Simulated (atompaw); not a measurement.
**Pseudopotential generation for Hg (Z = 80): PAW (atompaw), PBEsol, scalar-relativistic.**

Input for atompaw 4.2.0.5:

```
Hg 80
GGA-PBESOL scalarrelativistic loggrid 2001 logderivrange -11 5 401
6 6 5 4 0 0
6 1 0
0 0 0
c
c
c
c
v
v
c
c
c
v
v
c
c
v
c
2
1.85 1.65 1.70 1.70
n
n
y
1.4
n
bloechl besselshape
bessel
PWSCFOUT
UPFDX 0.0125d0 UPFXMIN -7.d0 UPFZMESH 80.d0
END
```

Command:

```bash
atompaw < Hg.input > Hg.log
```

Resulting log (summary file):

```
Completed calculations for Hg (AE)

 Exchange-correlation type: GGA, Perdew-Burke-Ernzerhof modified (PBEsol)

 Radial integration grid is logarithmic
 r0 =   8.5902065E-05 h =   6.8721652E-03   n =      2001 rmax =   8.0000000E+01

 Scalar relativistic calculation

 AEatom converged in  32 iterations
   nz     =  80.00
   delta  =       9.543491604418E-16

 All Electron Orbital energies:
  n  l      occupancy      energy
  1  0      2.0000000E+00 -6.1120837E+03
  2  0      2.0000000E+00 -1.0832699E+03
  3  0      2.0000000E+00 -2.5704883E+02
  4  0      2.0000000E+00 -5.6491638E+01
  5  0      2.0000000E+00 -8.6910451E+00
  6  0      2.0000000E+00 -5.0468886E-01
  2  1      6.0000000E+00 -9.3408378E+02
  3  1      6.0000000E+00 -2.1395818E+02
  4  1      6.0000000E+00 -4.2366188E+01
  5  1      6.0000000E+00 -4.8900983E+00
  6  1      0.0000000E+00 -7.2812892E-02
  3  2      1.0000000E+01 -1.6864787E+02
  4  2      1.0000000E+01 -2.5621092E+01
  5  2      1.0000000E+01 -7.2614088E-01
  4  3      1.4000000E+01 -7.0528173E+00

 Total energy
   Total                    :   -39234.69501749938354

 ---
 Completed calculations for Hg (SC)

 Exchange-correlation type: GGA, Perdew-Burke-Ernzerhof modified (PBEsol)

 Radial integration grid is logarithmic
 r0 =   8.5902065E-05 h =   6.8721652E-03   n =      2001 rmax =   8.0000000E+01

 Scalar relativistic calculation

 SCatom converged in   4 iterations
   nz     =  80.00
   delta  =       2.291276104370E-16

 Valence Electron Orbital energies:
  n  l      occupancy      energy
   5  0      2.0000000E+00 -8.6910451E+00
   6  0      2.0000000E+00 -5.0468886E-01
   5  1      6.0000000E+00 -4.8900983E+00
   6  1      0.0000000E+00 -7.2812897E-02
   5  2      1.0000000E+01 -7.2614088E-01

 Total energy
   Total                    :   -39234.69501747199683
   Valence                  :    -1000.59453999469201

 PAW parameters:
       lmax =            2
         rc =    1.8515715894363753
        irc =         1453
   rc_shape =    1.6587673242903043
    rc_vloc =    1.7049994970470506
    rc_core =    1.7049994970470506
   Vloc: truncated form - Vps(r)=A.sin(qr)/r for r<rc
   Projector type: Bloechl + Gram-Schmidt ortho.
   Bessel compensation charge shape zeroed at   1.6588E+00

 Number of basis functions     6
 No.   n  nodes  l      Energy         Cp coeff         Occ
  1    5    4    0   -0.8691045E+01  0.9529858E+01  0.2000000E+01
  2    6    5    0   -0.5046889E+00  0.2537221E+01  0.2000000E+01
  3    5    3    1   -0.4890098E+01  0.1237093E+02  0.6000000E+01
  4    6    4    1   -0.7281290E-01  0.9877050E+01  0.0000000E+00
  5    5    2    2   -0.7261409E+00  0.1303269E+02  0.1000000E+02
  6  999    3    2    0.1400000E+01  0.1342933E+02  0.0000000E+00

 Eigenvalues of overlap operator (in the basis of projectors):
    1        5.43294933E-02
    2        2.37775444E-01
    3        7.55513561E-01
    4        2.34630041E+00
    5        2.55054530E+00
    6        1.31497770E+01

 Orbital leakage outside PAW augmentation regions
   orb  is_core?  %out_of_sphere
   1 0    T           0.00
   2 0    T           0.00
   3 0    T           0.00
   4 0    T           0.00
   5 0    F           0.56
   6 0    F          81.20
   2 1    T           0.00
   3 1    T           0.00
   4 1    T           0.00
   5 1    F           2.64
   6 1    F          96.65
   3 2    T           0.00
   4 2    T           0.00
   5 2    F          23.64
   4 3    T           0.02

 Summary of PAW energies
   Total valence energy     :  -1000.59457293580874
   Smooth energy            :    240.80394862865691
   One center               :  -1241.39852156446568
   Smooth kinetic           :    107.30231330872505
   Vloc energy              :    104.06463442744368
   Smooth exch-corr         :    -33.68770274592398
   One-center xc            :   -696.22814066059505
```

The run took about 13 s on one core of a shared server CPU.
